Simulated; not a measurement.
All-electron atom: Rn24+ in [Kr] 4d10 4f14 5s2. Calculated with a radial shooting solver on a logarithmic mesh with Libxc functionals: scalar-relativistic Kohn-Sham, exchange-only LDA, spin-polarised, spherical densities, point nucleus.

Unscreened Slater integrals over Kohn-Sham orbitals (eV). They are taken over the spin-up orbitals. Empty in this configuration: 5p.

| integral | value |
|---|---|
| F0(5s,5s) | 34.733 |
| F0(5s,4f) | 41.516 |
| G3(5s,4f) | 5.1104 |
| F0(5s,4d) | 41.521 |
| G2(5s,4d) | 4.9052 |
| F0(5s,4p) | 41.805 |
| G1(5s,4p) | 3.9802 |
| F0(5s,5p) | 33.323 |
| G1(5s,5p) | 22.446 |
| F0(4f,4f) | 63.187 |
| F2(4f,4f) | 32.538 |
| F4(4f,4f) | 20.994 |
| F6(4f,4f) | 15.282 |
| F0(4f,4d) | 62.336 |
| F2(4f,4d) | 31.090 |
| F4(4f,4d) | 20.170 |
| G1(4f,4d) | 34.394 |
| G3(4f,4d) | 22.774 |
| G5(4f,4d) | 16.448 |
| F0(4f,4p) | 63.444 |
| F2(4f,4p) | 32.113 |
| G2(4f,4p) | 27.111 |
| G4(4f,4p) | 19.328 |
| F0(4f,5p) | 39.049 |
| F2(4f,5p) | 13.111 |
| G2(4f,5p) | 4.2559 |
| G4(4f,5p) | 3.9281 |
| F0(4d,4d) | 62.313 |
| F2(4d,4d) | 31.804 |
| F4(4d,4d) | 21.461 |
| F0(4d,4p) | 63.331 |
| F2(4d,4p) | 32.560 |
| G1(4d,4p) | 41.057 |
| G3(4d,4p) | 25.975 |
| F0(4d,5p) | 39.052 |
| F2(4d,5p) | 13.211 |
| G1(4d,5p) | 3.7798 |
| G3(4d,5p) | 3.8534 |
| F0(4p,4p) | 64.517 |
| F2(4p,4p) | 33.716 |
| F0(4p,5p) | 39.304 |
| F2(4p,5p) | 12.878 |
| G0(4p,5p) | 2.7725 |
| G2(4p,5p) | 3.6246 |
| F0(5p,5p) | 32.134 |
| F2(5p,5p) | 17.373 |

Timing: the calculation behind this took 0.27 s of wall time on one thread (processor not recorded).
